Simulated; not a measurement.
`B[Si](B)(C)[SiH3]` + `O[SiH](O)F` → `BO[SiH](O)F` + `B[SiH](C)[SiH3]`  (cleavage of the B–Si bond)

Gas-phase electronic energies from the program, PBE0-D4/def2-TZVP geometries. CCSD(T)/CBS is the MP2 limit (def2-TZVPP, def2-QZVPP) plus CCSD(T) − MP2 in def2-TZVPP, frozen cores. This one scheme is used for every species. Functionals use def2-TZVPP. B3LYP here is the variant with VWN-RPA as its local correlation; programs differ in this. One conformer a species, not always the lowest. Close contacts that the SMILES don't draw, and that count in the energies: H···B 1.31 Å in `B[Si](B)(C)[SiH3]`.

CCSD(T)/CBS gives -110.3 kJ/mol.

Q: Another level gave -84.4 kJ/mol. Which?
A. HF/def2-TZVPP
B. revPBE/def2-TZVPP
C. r2SCANh-D4/def2-TZVPP
D. B3LYP/def2-TZVPP

A: C. r2SCANh-D4 -84.4, B3LYP -135.4, revPBE -75.2, HF/def2-TZVPP -260.2 kJ/mol.

Largest T1 diagnostic among the species: 0.013.

In def2-TZVPP, CCSD(T) changes the Hartree–Fock value by +144.9 kJ/mol (the triples alone add +22.7 kJ/mol) and MP2 changes it by +164.1 kJ/mol. The D4 term adds +8.8 kJ/mol with B3LYP and +4.3 kJ/mol with PBE0; it sums over pairs of atoms, weighted by their polarisabilities, and B3LYP, whose exchange is more repulsive, gets the larger term.

CCSD(T)/CBS has its own doubt, a few kJ/mol and more with outer-core shells, so smaller differences from it don't rank the levels.

Wall times of runs on species here (7 to 15 atoms): PBE0-D4/def2-TZVPP single point (4 runs), 1.7 to 4.8 s each; PBE0-D4/def2-TZVP vibrational analysis (4 runs), 54 s to 3.2 min each. They ran on 2 to 4 threads of Arm Neoverse V1 or Arm Neoverse V2 (where recorded). Some hosts were shared, so the times are rough. The program was a development build.
